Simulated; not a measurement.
The numbers below are computed, except where a source is named.
Correlation energies from several functionals, in hartree. Species: Am22+ [Xe] 4f14 5d5; In2+ [Kr] 4d10 5s1. Code: a radial shooting solver on a logarithmic mesh with Libxc functionals. Model: non-relativistic Kohn-Sham, exchange-only PBE, spin-polarised, spherical densities, point nucleus. Every spin shell is full or empty, so the densities are truly spherical. Functionals are evaluated on that one density, not self-consistently.

[
 {"functional": "PW92", "Am22+": "-8.5152", "In2+": "-4.5645"},
 {"functional": "VWN5", "Am22+": "-8.5476", "In2+": "-4.5849"},
 {"functional": "PZ", "Am22+": "-8.5242", "In2+": "-4.5620"},
 {"functional": "Wigner", "Am22+": "-3.9502", "In2+": "-2.5103"},
 {"functional": "Chachiyo", "Am22+": "-8.4364", "In2+": "-4.5047"},
 {"functional": "PBE", "Am22+": "-4.8377", "In2+": "-2.5386"},
 {"functional": "LYP", "Am22+": "-4.1843", "In2+": "-2.4145"},
 {"functional": "P86", "Am22+": "-5.5051", "In2+": "-2.8722"},
 {"functional": "AM05", "Am22+": "-8.0511", "In2+": "-4.2533"},
 {"functional": "TPSS", "Am22+": "-4.8380", "In2+": "-2.5392"},
 {"functional": "revTPSS", "Am22+": "-4.8657", "In2+": "-2.5679"},
 {"functional": "SCAN", "Am22+": "-4.8451", "In2+": "-2.5294"},
 {"functional": "r2SCAN", "Am22+": "-4.8588", "In2+": "-2.5432"},
 {"functional": "B95", "Am22+": "-6.2847", "In2+": "-3.0974"},
 {"functional": "Tao-Mo", "Am22+": "-4.7407", "In2+": "-2.4526"}
]

Cost: of two timed runs behind this, the shorter took 0.29 s of wall time and the longer 0.38 s, on one thread (processor not recorded).
